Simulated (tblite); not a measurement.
C₅H₁₁NSi.
Atom-mapped SMILES: `[CH:1]#[C:2][Si@@:3]([CH3:4])([NH2:5])[CH2:6][CH3:7]` (hydrogens: H8 on C1; H9, H10, H11 on C4; H12, H13 on N5; H14, H15 on C6; H16, H17, H18 on C7)

Computed with GFN2-xTB (tblite), gas phase: L-BFGS steps from a force-field or distance-geometry start until the largest atomic force falls under 0.01 eV/Å.

Step 21: E = -568.3522 eV
```
atom  x, y, z in Å  |  force x, y, z in eV/Å
C1     -0.6582    2.9747    0.4399    0.003   0.016   0.011
C2     -0.2685    1.8574    0.2237    0.042   0.022   0.028
Si3     0.5772    0.2017    0.0538    0.011   0.078   0.048
C4      0.9683   -0.1296   -1.7715   -0.011   0.024   0.049
N5      2.0760    0.1722    0.9191    0.024  -0.042   0.000
C6     -0.5164   -1.1611    0.8055    0.046   0.032  -0.007
C7     -1.8808   -1.2611    0.1364    0.023   0.010   0.012
H8     -1.0133    3.9501    0.6192   -0.055  -0.035  -0.041
H9      1.6609    0.6060   -2.1674   -0.010  -0.014  -0.019
H10     1.4171   -1.1120   -1.8857   -0.029   0.035  -0.079
H11     0.0621   -0.0884   -2.3674    0.054  -0.037  -0.051
H12     2.8340    0.7400    0.5761   -0.005  -0.017   0.044
H13     2.0469    0.2045    1.9256    0.043   0.010  -0.029
H14    -0.6514   -0.9813    1.8731   -0.016  -0.024  -0.015
H15     0.0024   -2.1160    0.7094   -0.041  -0.021   0.048
H16    -1.7701   -1.4815   -0.9231   -0.019  -0.037   0.012
H17    -2.4186   -0.3197    0.2273   -0.025  -0.018   0.026
H18    -2.4765   -2.0497    0.5943   -0.037   0.020  -0.036
```

Step 22: E = -568.3538 eV
```
atom  x, y, z in Å  |  force x, y, z in eV/Å
C1     -0.6637    2.9744    0.4376    0.001   0.001   0.003
C2     -0.2672    1.8590    0.2266    0.026   0.042   0.024
Si3     0.5766    0.2062    0.0553    0.047  -0.013   0.042
C4      0.9684   -0.1260   -1.7699   -0.006   0.020   0.033
N5      2.0770    0.1651    0.9170    0.021  -0.032  -0.003
C6     -0.5149   -1.1579    0.8073    0.019   0.018   0.006
C7     -1.8793   -1.2586    0.1381    0.018   0.004   0.004
H8     -1.0273    3.9463    0.6099   -0.067   0.019  -0.025
H9      1.6618    0.6105   -2.1640   -0.022  -0.024  -0.022
H10     1.4188   -1.1084   -1.8841   -0.039   0.054  -0.072
H11     0.0630   -0.0858   -2.3680    0.069  -0.034  -0.040
H12     2.8375    0.7277    0.5695   -0.016  -0.028   0.086
H13     2.0496    0.1901    1.9243    0.067   0.027  -0.062
H14    -0.6521   -0.9778    1.8745   -0.010  -0.017  -0.009
H15     0.0037   -2.1136    0.7141   -0.043  -0.005   0.038
H16    -1.7665   -1.4799   -0.9208   -0.023  -0.033  -0.001
H17    -2.4176   -0.3170    0.2274   -0.018  -0.030   0.026
H18    -2.4765   -2.0480    0.5935   -0.025   0.031  -0.028
```

Q: Estimate the geometry and energy of step 23. (The exact step hangs on the optimiser's Hessian estimate; all steps are aligned on step 22, rigid shifts and turns removed.)

A: E = -568.3555 eV, largest force 0.122 eV/Å
```
atom  x, y, z in Å  |  force x, y, z in eV/Å
C1     -0.6698    2.9746    0.4352   -0.007  -0.006  -0.005
C2     -0.2656    1.8613    0.2300    0.014   0.055   0.021
Si3     0.5766    0.2112    0.0577    0.067  -0.100   0.022
C4      0.9683   -0.1217   -1.7675    0.001   0.012   0.000
N5      2.0782    0.1570    0.9147    0.027  -0.028  -0.002
C6     -0.5131   -1.1541    0.8095   -0.021  -0.007   0.021
C7     -1.8773   -1.2560    0.1398    0.003  -0.003  -0.010
H8     -1.0437    3.9426    0.5994   -0.075   0.066  -0.010
H9      1.6623    0.6149   -2.1610   -0.025  -0.020  -0.020
H10     1.4200   -1.1035   -1.8841   -0.038   0.056  -0.053
H11     0.0654   -0.0838   -2.3699    0.063  -0.021  -0.023
H12     2.8417    0.7138    0.5643   -0.011  -0.026   0.106
H13     2.0544    0.1748    1.9223    0.080   0.037  -0.070
H14    -0.6533   -0.9745    1.8761   -0.004  -0.003   0.005
H15     0.0042   -2.1111    0.7202   -0.035   0.009   0.023
H16    -1.7630   -1.4789   -0.9183   -0.022  -0.022  -0.014
H17    -2.4169   -0.3147    0.2281   -0.009  -0.033   0.022
H18    -2.4772   -2.0455    0.5920   -0.008   0.035  -0.012
```

The energy changes by -0.0018 eV. The first-order estimate −F·Δx gives -0.0024 eV and the mean of the old and new forces, exact on a quadratic surface, -0.0018 eV. The step makes an angle of 75° with the force vector and moves no atom by more than 0.020 Å.

The cost below is that of the whole relaxation. Hardware: Arm Neoverse N1, one thread, shared host. Cost: 0.8 s wall.
